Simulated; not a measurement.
A set of 12 reactions (isomerisation), with CCSD(T)/CBS values in kJ/mol:

```csv
reaction,ΔE
`[NH2][Ga]1[CH2]C[SiH2]1` → `C[Si@H]1N[C@@H]1[GaH2]`,116.6
`N[SiH]1C=C1S` → `[SiH3]SC1=CN1`,241.8
`C=C1C[Si]1(O)Cl` → `C=C=C(Cl)O[SiH3]`,228.9
`CC[SiH]1[AlH][SiH2]1` → `C[SiH2][SiH]1[CH2][AlH]1`,-19.5
`[SiH3]C1O[SiH2]O1` → `C1O[SiH2]O[SiH2]1`,-244.2
`C#CCNCO` → `CCN=C=CO`,-20.0
`CC[SiH]1[AlH][SiH2]1` → `C[SiH2][Al]1[CH2][SiH2]1`,-17.7
`CB[SiH2]C` → `CB(C)[SiH3]`,-12.8
`N=[C]1C[O][AlH]1` → `[CH3][AlH][N]=C=O`,-196.3
`COC(C)(C)C` → `CC(C)CCO`,-23.7
`C[SiH](S)CS` → `[SiH3]CSCS`,168.7
`C[SiH2][BH][ZnH]` → `B[CH]([SiH3])[ZnH]`,-91.1
```

Gas-phase electronic energies from the program, PBE0-D4/def2-TZVP geometries. CCSD(T)/CBS is the MP2 limit (def2-TZVPP, def2-QZVPP) plus CCSD(T) − MP2 in def2-TZVPP, frozen cores. Functionals use def2-TZVPP. B3LYP here is the variant with VWN-RPA as its local correlation; programs differ in this. For Ga outer-core shells are correlated without core-valence functions, which leaves a few kJ/mol of doubt a bond. Scalar relativity is left out up to krypton. One conformer a species, not always the lowest.

(1) Give the mean, mean absolute and largest difference (level minus CCSD(T)/CBS, kJ/mol) for: PBE-D4, r2SCAN-D4, PBE0-D4, ωB97X-V, ωB97M-V, B2PLYP, r2SCAN, B3LYP, MP2/def2-TZVPP, CCSD/def2-TZVPP, SCS-MP2/def2-QZVPP, HF/CBS(def2), MP2/CBS(def2), CCSD/CBS(def2). (Best estimate.)

The largest T1 diagnostic in the set is 0.015, for `N=[C]1C[O][AlH]1` (customary mark 0.02).

CCSD(T)/CBS is a level of theory with its own doubt, and the functionals carry their triple-zeta basis error, so these figures describe this set and don't rank the functionals.

## Answers

(1) The program gave:
```json
{"level": "PBE-D4", "mean": "-2.3", "mean absolute": "11.8", "largest": "-37.1"}
{"level": "r2SCAN-D4", "mean": "-3.5", "mean absolute": "8.0", "largest": "-29.6"}
{"level": "PBE0-D4", "mean": "0.1", "mean absolute": "6.6", "largest": "-24.2"}
{"level": "ωB97X-V", "mean": "-1.9", "mean absolute": "5.0", "largest": "-12.2"}
{"level": "ωB97M-V", "mean": "-2.2", "mean absolute": "4.3", "largest": "-11.4"}
{"level": "B2PLYP", "mean": "-5.0", "mean absolute": "6.0", "largest": "-23.2"}
{"level": "r2SCAN", "mean": "-3.6", "mean absolute": "8.0", "largest": "-30.0"}
{"level": "B3LYP", "mean": "-6.7", "mean absolute": "9.9", "largest": "-27.1"}
{"level": "MP2/def2-TZVPP", "mean": "-2.3", "mean absolute": "5.3", "largest": "-19.7"}
{"level": "CCSD/def2-TZVPP", "mean": "-0.6", "mean absolute": "2.0", "largest": "-5.8"}
{"level": "SCS-MP2/def2-QZVPP", "mean": "-3.6", "mean absolute": "4.7", "largest": "-14.8"}
{"level": "HF/CBS(def2)", "mean": "-6.7", "mean absolute": "12.0", "largest": "-43.8"}
{"level": "MP2/CBS(def2)", "mean": "-1.2", "mean absolute": "6.9", "largest": "17.0"}
{"level": "CCSD/CBS(def2)", "mean": "0.5", "mean absolute": "2.3", "largest": "5.5"}
```

Wall-clock times of runs on species here (9 to 18 atoms): PBE-D4/def2-TZVPP single point (23 runs), 1.7 to 4.5 s each on 2 to 4 threads, plus one NVIDIA H100 GPU for 4 of the runs; r2SCAN-D4/def2-TZVPP single point (23 runs), 1.9 to 8.5 s each on 2 to 4 threads, plus one NVIDIA H100 GPU for 4 of the runs; wB97X-V/def2-TZVPP single point (23 runs), 2 to 15 s each on 2 to 4 threads, plus one NVIDIA H100 GPU for 4 of the runs; wB97M-V/def2-TZVPP single point (23 runs), 2.6 to 22 s each on 2 to 4 threads, plus one NVIDIA H100 GPU for 4 of the runs; PBE0-D4/def2-TZVP relaxation (23 runs), 8.6 s to 2.2 min each on 2 to 4 threads, plus one NVIDIA H100 GPU for 4 of the runs; PBE0-D4/def2-TZVP vibrational analysis (7 runs), 87 s to 6 min each on 2 to 4 threads. They ran on various AMD EPYC, Arm Neoverse and Intel Xeon processors (where recorded). Some hosts and some GPUs were shared with other jobs. The program was a development build.
